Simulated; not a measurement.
One change: `C=C(F)SC` becomes `C=[C]([AlH2])SC`.

PBE0-D4/def2-TZVP geometries, multiplicity 1. Each molecule was computed in one conformer, which needn't be the lowest.

| property | `C=C(F)SC` |
| --- | --- |
| HOMO energy (PBE/def2-TZVPP) / eV | -5.55 |
| HOMO energy (PBE0/def2-TZVPP) / eV | -6.70 |
| HOMO–LUMO gap (ωB97M-V/def2-TZVPP) / eV | 10.72 |
| size of the dipole moment (PBE/def2-TZVPP) / D | 1.18 |
| LUMO energy (ωB97M-V/def2-TZVPP) / eV | 1.85 |
| HOMO–LUMO gap (B3LYP/def2-TZVPP) / eV | 6.04 |

Q: What does the change do to each property? (An estimate is asked.)

A: the program gave:
```
                                      property  `C=[C]([AlH2])SC`  shift
             HOMO energy (PBE/def2-TZVPP) / eV              -5.12   0.43
            HOMO energy (PBE0/def2-TZVPP) / eV              -6.15   0.55
       HOMO–LUMO gap (ωB97M-V/def2-TZVPP) / eV               8.16  -2.56
size of the dipole moment (PBE/def2-TZVPP) / D               0.89  -0.29
         LUMO energy (ωB97M-V/def2-TZVPP) / eV              -0.07  -1.92
         HOMO–LUMO gap (B3LYP/def2-TZVPP) / eV               4.00  -2.04
```

With PBE0 the HOMO rises by 0.55 eV and the LUMO falls by 1.54 eV, so the gap narrows by about 2.09 eV. PBE moves the HOMO by 0.43 eV and ωB97M-V by 0.63 eV. The zero-point energy changes by 28.4 kJ/mol with +6 modes. Dipoles are sizes alone; their direction can turn.

B3LYP here is the variant with VWN-RPA as its local correlation; programs differ in this.

Positive LUMOs are unbound, so they and the gaps depend on the basis.

Wall times of runs on species here (10 to 12 atoms): PBE0-D4/def2-TZVPP single point (2 runs), 3.4 to 3.9 s each; B97M-V/def2-TZVPP single point (2 runs), 7 to 12 s each; wB97M-V/def2-TZVPP single point (2 runs), 6 to 14 s each; PBE0-D4/def2-TZVP relaxation (2 runs), 43 to 60 s each; PBE0-D4/def2-TZVP vibrational analysis (2 runs), 88 s to 3.4 min each. They ran on 4 threads of Arm Neoverse V1 or Intel Xeon Platinum 8488C (where recorded). Some hosts were shared with other jobs. The program was a development build.
